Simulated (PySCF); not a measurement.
Species: RuCp(CO)2(OH), C7H6O3Ru (singlet state).
Geometry (PBE0-D3(BJ)/def2-SVP, Å), atoms numbered from 1 in this order:
```
atom  x, y, z in Å
Ru1   -0.021    0.049   -0.618
C2     0.942   -0.916    1.195
C3    -0.445   -1.204    1.245
C4    -1.170    0.012    1.337
C5    -0.210    1.084    1.349
C6     1.087    0.515    1.261
H7     1.748   -1.644    1.128
H8    -0.885   -2.193    1.129
H9    -2.252    0.110    1.396
H10   -0.436    2.145    1.438
H11    2.028    1.063    1.276
C12    1.429    0.196   -1.761
O13    2.362    0.307   -2.419
C14   -0.994    1.287   -1.595
O15   -1.599    2.089   -2.148
O16   -0.801   -1.533   -1.604
H17   -0.815   -1.368   -2.551
```

The closed-shell ground state was solved at several levels (PySCF, density fitting, gas phase). Atoms past krypton carry effective core potentials; spin–orbit coupling is left out.

```json
{"level": "PBE0/def2-SVPD", "basis functions": "291", "HOMO (eV)": "-6.06", "LUMO (eV)": "-1.17", "gap (eV)": "4.89", "dipole (D)": "3.57"}
{"level": "B3LYP/pcSseg-1 (def2-TZVP on Ru)", "basis functions": "240", "HOMO (eV)": "-5.69", "LUMO (eV)": "-1.30", "gap (eV)": "4.39", "dipole (D)": "3.28"}
```

Q: Estimate the row for PBE0/pcSseg-1 (def2-TZVP on Ru), a basis of 240 functions; the other rows only guide the guess.

A: HOMO -5.93 eV, LUMO -1.06 eV, gap 4.87 eV, dipole 3.30 D.

Q: Over all these levels, which gives the widest orbital gap and which the narrowest?

A: PBE0/def2-SVPD (global hybrid, 25 % exact exchange) has the widest, 4.89 eV, and B3LYP/pcSseg-1 (def2-TZVP on Ru) (global hybrid, 20 % exact exchange) the narrowest, 4.39 eV. Functional and basis both differ between the two, so the spread mixes both effects.

Q: How far do the dipole and the HOMO energy spread over the levels?

A: The dipole runs from 3.28 to 3.57 D (mean 3.38 D) and the HOMO from -6.06 to -5.69 eV.

Wall time of the runs with 17 atoms in the input: B3LYP/pcSseg-1 Ru:def2-TZVP NMR shielding, 2.8 min; PBE0/pcSseg-1 Ru:def2-TZVP NMR shielding, 3.7 min; TDDFT PBE0/def2-SVPD, 6 min. They ran on one thread of Intel Xeon at 2.5 GHz. This isn't a like-for-like benchmark. The hosts were shared with other jobs.
